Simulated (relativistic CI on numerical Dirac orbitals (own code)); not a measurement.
# Electric-dipole lines of Bk⁵⁸⁺

Calculated at this level of theory: Dirac-Coulomb-Breit CI, separate exchange-only KLI orbitals for each configuration, a model potential for QED, unscaled Slater integrals (own radial code, finite nucleus).

Configurations in the expansion (outside the closed core [Ar] 3d10): 4s²4p⁶4d³, 4s²4p⁶4d²4f, 4s²4p⁵4d⁴, 4s4p⁶4d⁴, 4s4p⁶4d³4f, 4s²4p⁶4d4f5s, 4s²4p⁶4d²5s, 4s²4p⁶4d²5p, 4s²4p⁶4d²5d, 4s²4p⁵4d³5s, 4s²4p⁶4d4f², 4s²4p⁶4f³, 4s4p⁶4d4f³, 4s²4p⁶4f²5s, 4s²4p⁶4f²5p, 4s²4p⁶4d5s², 4s²4p⁶4f5s², 4s4p⁶4d4f5s², 4s²4p⁶5s²5p. Double excitations out of closed p, d and f shells are left out; levels of such configurations are missing from the list, as are those of other unlisted configurations, and high levels can miss mixing partners. These lack a partner that the ground configuration has and come out too high: 4s²4p⁶4d²5d, 4s²4p⁵4d³5s.

| λ vac (Å) | Lower | Upper | A (s⁻¹) | gf | Branching (%) |
| --- | --- | --- | --- | --- | --- |
| 30.108 | 4s²4p⁶4d³ ²D3/2 [1] | 4s²4p⁶4d²4f ⁴G°5/2 [69] | 6.12e+12 | 4.99e+00 | 99.3 |
| 30.161 | 4s²4p⁶4d³ ⁴P3/2 [3] | 4s²4p⁶4d²4f ²D°3/2 [139] | 2.05e+12 | 1.12e+00 | 60.9 |
| 30.173 | 4s²4p⁶4d³ ⁴F5/2 [2] | 4s²4p⁶4d²4f ⁴G°7/2 [135] | 2.78e+12 | 3.03e+00 | 44.3 |
| 30.217 | 4s²4p⁶4d³ ⁴F5/2 [2] | 4s²4p⁶4d²4f ⁴G°5/2 [134] | 4.24e+12 | 3.49e+00 | 61.2 |
| 30.277 | 4s²4p⁶4d³ ²D3/2 [1] | 4s²4p⁵4d⁴ ²F°5/2 [64] | 9.04e+11 | 7.46e-01 | 80.0 |
| 30.359 | 4s²4p⁶4d³ ⁴P3/2 [3] | 4s²4p⁶4d²4f ⁴F°3/2 [137] | 2.02e+12 | 1.12e+00 | 60.5 |
| 30.372 | 4s²4p⁶4d³ ⁴P1/2 [4] | 4s²4p⁶4d²4f ⁴D°1/2 [140] | 5.30e+12 | 1.47e+00 | 83.4 |
| 30.450 | 4s²4p⁶4d³ ⁴P3/2 [3] | 4s²4p⁶4d²4f ⁴G°5/2 [134] | 2.58e+12 | 2.15e+00 | 37.2 |
| 30.467 | 4s²4p⁶4d³ ²D3/2 [1] | 4s²4p⁶4d²4f ²D°3/2 [62] | 5.19e+12 | 2.89e+00 | 99.7 |
| 30.480 | 4s²4p⁶4d³ ²H9/2 [5] | 4s²4p⁶4d²4f ²H°9/2 [138] | 2.14e+12 | 2.98e+00 | 33.9 |
| 30.487 | 4s²4p⁶4d³ ²G7/2 [6] | 4s²4p⁶4d²4f ²H°9/2 [138] | 4.08e+12 | 5.69e+00 | 64.6 |
| 30.658 | 4s²4p⁶4d³ ²H9/2 [5] | 4s²4p⁶4d²4f ²I°11/2 [136] | 5.60e+12 | 9.47e+00 | 99.8 |
| 30.666 | 4s²4p⁶4d³ ²G7/2 [6] | 4s²4p⁶4d²4f ⁴G°7/2 [135] | 3.24e+12 | 3.65e+00 | 51.6 |
| 30.836 | 4s²4p⁶4d³ ⁴F7/2 [8] | 4s²4p⁶4d²4f ²F°7/2 [194] | 2.46e+12 | 2.80e+00 | 45.5 |
| 30.891 | 4s²4p⁶4d³ ²D5/2 [7] | 4s²4p⁶4d²4f ²P°3/2 [150] | 4.10e+12 | 2.34e+00 | 92.4 |
| 31.010 | 4s²4p⁶4d³ ²D5/2 [7] | 4s²4p⁶4d²4f ²D°5/2 [148] | 4.02e+12 | 3.48e+00 | 73.4 |
| 31.048 | 4s²4p⁶4d³ ⁴P5/2 [12] | 4s²4p⁶4d²4f ⁴P°3/2 [200] | 4.62e+12 | 2.67e+00 | 90.2 |
| 31.073 | 4s²4p⁶4d³ ⁴F7/2 [8] | 4s²4p⁶4d²4f ⁴G°9/2 [190] | 2.07e+12 | 3.00e+00 | 41.2 |
| 31.280 | 4s²4p⁶4d³ ⁴P5/2 [12] | 4s²4p⁶4d²4f ²D°5/2 [196] | 2.16e+12 | 1.90e+00 | 42.1 |
| 31.287 | 4s²4p⁶4d³ ⁴F9/2 [9] | 4s²4p⁶4d²4f ⁴G°11/2 [191] | 2.36e+12 | 4.16e+00 | 53.9 |
| 31.320 | 4s²4p⁶4d³ ²D5/2 [7] | 4s²4p⁶4d²4f ²F°7/2 [141] | 2.51e+12 | 2.95e+00 | 66.2 |
| 31.340 | 4s²4p⁶4d³ ⁴F9/2 [9] | 4s²4p⁶4d²4f ⁴G°9/2 [190] | 2.55e+12 | 3.76e+00 | 50.8 |
| 31.553 | 4s²4p⁶4d³ ²F5/2 [15] | 4s²4p⁶4d²4f ²F°7/2 [199] | 2.25e+12 | 2.69e+00 | 62.9 |
| 31.632 | 4s²4p⁶4d³ ²F7/2 [14] | 4s²4p⁶4d²4f ²G°9/2 [197] | 3.54e+12 | 5.30e+00 | 85.9 |
| 31.659 | 4s²4p⁶4d³ ⁴F5/2 [2] | 4s²4p⁶4d²4f ⁴D°3/2 [108] | 2.20e+12 | 1.32e+00 | 60.8 |
| 31.685 | 4s²4p⁶4d³ ²H11/2 [13] | 4s²4p⁶4d²4f ²I°13/2 [192] | 3.56e+12 | 7.51e+00 | 100.0 |
| 31.723 | 4s²4p⁶4d³ ⁴F5/2 [2] | 4s²4p⁶4d²4f ²G°7/2 [105] | 1.29e+12 | 1.55e+00 | 43.4 |
| 31.756 | 4s²4p⁶4d³ ²H11/2 [13] | 4s²4p⁶4d²4f ⁴G°11/2 [191] | 2.00e+12 | 3.63e+00 | 45.7 |
| 31.891 | 4s²4p⁶4d³ ⁴P3/2 [3] | 4s²4p⁶4d²4f ⁴D°5/2 [109] | 1.12e+12 | 1.03e+00 | 36.1 |
| 32.100 | 4s²4p⁶4d³ ²H9/2 [5] | 4s²4p⁶4d²4f ²G°9/2 [111] | 1.69e+12 | 2.62e+00 | 71.5 |
| 32.109 | 4s²4p⁶4d³ ²G7/2 [6] | 4s²4p⁶4d²4f ²G°9/2 [111] | 6.71e+11 | 1.04e+00 | 28.3 |
| 32.178 | 4s²4p⁶4d³ ²G7/2 [6] | 4s²4p⁶4d²4f ⁴D°5/2 [109] | 1.50e+12 | 1.39e+00 | 48.0 |
| 32.260 | 4s²4p⁶4d³ ²H9/2 [5] | 4s²4p⁶4d²4f ²G°7/2 [105] | 1.05e+12 | 1.31e+00 | 35.5 |
| 32.769 | 4s²4p⁶4d³ ²D3/2 [1] | 4s²4p⁶4d²4f ²P°1/2 [38] | 2.29e+12 | 7.36e-01 | 99.8 |
| 33.819 | 4s²4p⁶4d³ ²H11/2 [13] | 4s²4p⁵4d⁴ ²G°9/2 [179] | 2.99e+12 | 5.12e+00 | 85.4 |
| 33.962 | 4s²4p⁶4d³ ⁴F9/2 [9] | 4s²4p⁵4d⁴ ⁴D°7/2 [176] | 2.04e+12 | 2.82e+00 | 64.8 |
| 34.043 | 4s²4p⁶4d³ ²F7/2 [14] | 4s²4p⁵4d⁴ ²D°5/2 [180] | 2.56e+12 | 2.67e+00 | 80.6 |
| 34.554 | 4s²4p⁶4d³ ²H9/2 [5] | 4s²4p⁵4d⁴ ²F°7/2 [92] | 1.39e+12 | 1.99e+00 | 69.7 |
| 34.732 | 4s²4p⁶4d³ ⁴F5/2 [2] | 4s²4p⁵4d⁴ ⁴D°3/2 [88] | 1.02e+12 | 7.39e-01 | 45.9 |
| 34.744 | 4s²4p⁶4d³ ²G7/2 [6] | 4s²4p⁵4d⁴ ²F°5/2 [91] | 1.10e+12 | 1.19e+00 | 72.9 |
| 35.201 | 4s²4p⁶4d³ ²H11/2 [13] | 4s²4p⁵4d⁴ ²H°11/2 [170] | 1.67e+12 | 3.72e+00 | 81.6 |
| 35.330 | 4s²4p⁶4d³ ⁴F9/2 [9] | 4s²4p⁶4d²4f ²G°9/2 [164] | 1.08e+12 | 2.01e+00 | 54.4 |
| 35.580 | 4s²4p⁶4d³ ⁴P5/2 [12] | 4s²4p⁶4d²4f ²F°7/2 [165] | 1.21e+12 | 1.83e+00 | 56.8 |
| 36.544 | 4s²4p⁶4d³ ⁴F9/2 [9] | 4s²4p⁶4d²4f ²H°11/2 [147] | 7.90e+11 | 1.90e+00 | 90.2 |
| 36.817 | 4s²4p⁶4d³ ²H11/2 [13] | 4s²4p⁶4d²4f ²K°13/2 [152] | 7.82e+11 | 2.22e+00 | 100.0 |

Terms are leading LS components. Brackets give the number of a level in order of energy, since labels repeat. The list gives strong lines, with weight on those to low levels, without lines whose two gauges differ by over a factor of 2.5, among the lowest 200 of 2172 levels, so that lines to higher ones, which can be the strongest, are missing. Levels whose partners in the same complex of configurations lie outside the list can be far off, and so can their lines. Rates are taken at the computed energies, electric ones in the length gauge.

At this charge energies of transitions that change n are usually good to better than 1 %, and those within a shell (Δn = 0) to a few per cent.

LS names give the leading component of a level, which can be under half, so a name can repeat, a term be missing and a line seem to break the LS rules.

Run time: the calculation behind this needed 1.5 s (wall time) on one thread of Arm Neoverse V2. The host was shared with other jobs, which can slow a run.
